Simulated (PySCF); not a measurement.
Isomers of C7H13FSSi.

All values: PBE0/pcSseg-1 (PySCF) at GFN2-xTB geometries, gas phase, one conformer each.

Question: Rank by the highest IAO charge on any atom, highest value first.
A. `[CH3:1][CH:2]([CH3:3])[C@@H:4]1[CH2:5][Si@H:6]([F:7])[CH2:8][C:9]1=[S:10]` with C1–C2–C4–C5 67°, C2–C4–C5–Si6 -133°, C4–C5–Si6–F7 134°, C5–Si6–C8–C9 -29°, Si6–C8–C9–S10 -148°
B. `[CH3:1][S:2]/[C:3](=[CH:4]/[CH:5]1[CH2:6][CH2:7][CH2:8]1)[SiH2:9][F:10]` with C1–S2–C3–C4 0°, C3–C4–C5–C6 -144°, S2–C3–Si9–F10 133°, C4–C5–C6–C7 -129°, C5–C6–C7–C8 11°, C6–C7–C8–C5 -11°, C4–C5–C8–C7 130°
C. `[CH2:1]=[C:2]([CH3:3])[C@@:4]([CH3:5])([SiH3:6])[C:7](=[S:8])[CH2:9][F:10]` with C1–C2–C4–C5 80°, C2–C4–C7–S8 137°, C4–C7–C9–F10 -9°
D. `[CH3:1][C@@H:2]1[C@@H:3]([F:4])[C@:5]12[CH2:6][CH2:7][SiH2:8][CH2:9][S:10]2` with C1–C2–C3–F4 136°, C2–C3–C5–C6 113°, C3–C5–C6–C7 71°, C5–C6–C7–Si8 59°
E. `[CH3:1][C:2]#[C:3][Si@H:4]([F:5])[C:6]([CH3:7])([CH3:8])[CH2:9][SH:10]` with C3–Si4–C6–C7 75°, Si4–C6–C9–S10 -53°, C6–C9–S10–H 81°
F. `[CH2:1]=[CH:2][CH2:3][C@@:4]1([F:5])[CH2:6][S:7][SiH2:8][C@H:9]1[CH3:10]` with C1–C2–C3–C4 126°, C2–C3–C4–F5 65°, C3–C4–C6–S7 171°, C4–C6–S7–Si8 -12°, C6–S7–Si8–C9 -14°, S7–Si8–C9–C10 -87°

Answer: A (+1.218 e), E (+1.188 e), B (+1.079 e), D (+0.755 e), F (+0.687 e), C (+0.596 e).

Question: Rank by the lowest Hirshfeld charge on any atom, highest value first.
A. `[CH3:1][C@@H:2]1[C@@H:3]([F:4])[C@:5]12[CH2:6][CH2:7][SiH2:8][CH2:9][S:10]2` with C1–C2–C3–F4 136°, C2–C3–C5–C6 113°, C3–C5–C6–C7 71°, C5–C6–C7–Si8 59°
B. `[CH3:1][CH2:2][CH2:3][C@@H:4]1[CH2:5][Si@@H:6]([F:7])[CH2:8][C:9]1=[S:10]` with C1–C2–C3–C4 -179°, C2–C3–C4–C5 -75°, C3–C4–C5–Si6 -85°, C4–C5–Si6–F7 -130°, C5–Si6–C8–C9 -6°, Si6–C8–C9–S10 -152°
C. `[CH2:1]=[CH:2][CH2:3][C@@:4]1([F:5])[CH2:6][S:7][SiH2:8][C@H:9]1[CH3:10]` with C1–C2–C3–C4 126°, C2–C3–C4–F5 65°, C3–C4–C6–S7 171°, C4–C6–S7–Si8 -12°, C6–S7–Si8–C9 -14°, S7–Si8–C9–C10 -87°

Answer: C (-0.122 e), A (-0.170 e), B (-0.206 e).

Question: Rank by the highest Hirshfeld charge on any atom, lowest value first.
A. `[CH3:1][C@@H:2]1[C@@H:3]([F:4])[C@:5]12[CH2:6][CH2:7][SiH2:8][CH2:9][S:10]2` with C1–C2–C3–F4 136°, C2–C3–C5–C6 113°, C3–C5–C6–C7 71°, C5–C6–C7–Si8 59°
B. `[CH3:1][CH:2]([CH3:3])[C@@H:4]1[CH2:5][Si@H:6]([F:7])[CH2:8][C:9]1=[S:10]` with C1–C2–C4–C5 67°, C2–C4–C5–Si6 -133°, C4–C5–Si6–F7 134°, C5–Si6–C8–C9 -29°, Si6–C8–C9–S10 -148°
C. `[CH2:1]=[C:2]([CH3:3])[C@@:4]([CH3:5])([SiH3:6])[C:7](=[S:8])[CH2:9][F:10]` with C1–C2–C4–C5 80°, C2–C4–C7–S8 137°, C4–C7–C9–F10 -9°
D. `[CH3:1][C:2]#[C:3][Si@H:4]([F:5])[C:6]([CH3:7])([CH3:8])[CH2:9][SH:10]` with C3–Si4–C6–C7 75°, Si4–C6–C9–S10 -53°, C6–C9–S10–H 81°
E. `[CH3:1][S:2]/[C:3](=[CH:4]/[CH:5]1[CH2:6][CH2:7][CH2:8]1)[SiH2:9][F:10]` with C1–S2–C3–C4 0°, C3–C4–C5–C6 -144°, S2–C3–Si9–F10 133°, C4–C5–C6–C7 -129°, C5–C6–C7–C8 11°, C6–C7–C8–C5 -11°, C4–C5–C8–C7 130°

Answer: C (+0.314 e), A (+0.330 e), E (+0.413 e), D (+0.426 e), B (+0.461 e).

All values together:

| SMILES | μ (D) | HOMO (eV) | LUMO (eV) | lowest IAO charge (e) | highest IAO charge (e) | lowest Hirshfeld charge (e) | highest Hirshfeld charge (e) |
| --- | --- | --- | --- | --- | --- | --- | --- |
| C[C@@H]1[C@@H](F)[C@]12CC[SiH2]CS2 | 2.33 | -6.24 | 0.55 | -0.630 (C) | +0.755 (Si) | -0.170 (C) | +0.330 (Si) |
| CC(C)[C@@H]1C[Si@H](F)CC1=S | 1.94 | -6.28 | -2.09 | -0.585 (C) | +1.218 (Si) | -0.208 (F) | +0.461 (Si) |
| C=C(C)[C@@](C)([SiH3])C(=S)CF | 1.74 | -6.50 | -2.19 | -0.423 (C) | +0.596 (Si) | -0.125 (C) | +0.314 (Si) |
| CCC[C@@H]1C[Si@@H](F)CC1=S | 3.41 | -6.25 | -1.98 | -0.593 (C) | +1.206 (Si) | -0.206 (F) | +0.455 (Si) |
| CS/C(=C/C1CCC1)[SiH2]F | 2.37 | -6.15 | -0.58 | -0.542 (F) | +1.079 (Si) | -0.202 (F) | +0.413 (Si) |
| CC#C[Si@H](F)C(C)(C)CS | 2.83 | -6.90 | -0.35 | -0.535 (F) | +1.188 (Si) | -0.201 (F) | +0.426 (Si) |
| C=CC[C@@]1(F)CS[SiH2][C@H]1C | 2.80 | -6.72 | 0.09 | -0.415 (C) | +0.687 (Si) | -0.122 (C) | +0.308 (Si) |

Conformers: `[CH3:1][C@@H:2]1[C@@H:3]([F:4])[C@:5]12[CH2:6][CH2:7][SiH2:8][CH2:9][S:10]2` with C1–C2–C3–F4 136°, C2–C3–C5–C6 113°, C3–C5–C6–C7 71°, C5–C6–C7–Si8 59°; `[CH3:1][CH:2]([CH3:3])[C@@H:4]1[CH2:5][Si@H:6]([F:7])[CH2:8][C:9]1=[S:10]` with C1–C2–C4–C5 67°, C2–C4–C5–Si6 -133°, C4–C5–Si6–F7 134°, C5–Si6–C8–C9 -29°, Si6–C8–C9–S10 -148°; `[CH2:1]=[C:2]([CH3:3])[C@@:4]([CH3:5])([SiH3:6])[C:7](=[S:8])[CH2:9][F:10]` with C1–C2–C4–C5 80°, C2–C4–C7–S8 137°, C4–C7–C9–F10 -9°; `[CH3:1][CH2:2][CH2:3][C@@H:4]1[CH2:5][Si@@H:6]([F:7])[CH2:8][C:9]1=[S:10]` with C1–C2–C3–C4 -179°, C2–C3–C4–C5 -75°, C3–C4–C5–Si6 -85°, C4–C5–Si6–F7 -130°, C5–Si6–C8–C9 -6°, Si6–C8–C9–S10 -152°; `[CH3:1][S:2]/[C:3](=[CH:4]/[CH:5]1[CH2:6][CH2:7][CH2:8]1)[SiH2:9][F:10]` with C1–S2–C3–C4 0°, C3–C4–C5–C6 -144°, S2–C3–Si9–F10 133°, C4–C5–C6–C7 -129°, C5–C6–C7–C8 11°, C6–C7–C8–C5 -11°, C4–C5–C8–C7 130°; `[CH3:1][C:2]#[C:3][Si@H:4]([F:5])[C:6]([CH3:7])([CH3:8])[CH2:9][SH:10]` with C3–Si4–C6–C7 75°, Si4–C6–C9–S10 -53°, C6–C9–S10–H 81°; `[CH2:1]=[CH:2][CH2:3][C@@:4]1([F:5])[CH2:6][S:7][SiH2:8][C@H:9]1[CH3:10]` with C1–C2–C3–C4 126°, C2–C3–C4–F5 65°, C3–C4–C6–S7 171°, C4–C6–S7–Si8 -12°, C6–S7–Si8–C9 -14°, S7–Si8–C9–C10 -87°.

Cost: 7 timed runs behind this (PBE0/pcSseg-1 NMR shielding; inputs of 23 atoms) needed 65 s to 3.4 min of wall time each (median 2.4 min), on one thread of various Arm Neoverse and Intel Xeon processors. The hosts were shared with other jobs, which can slow a run.
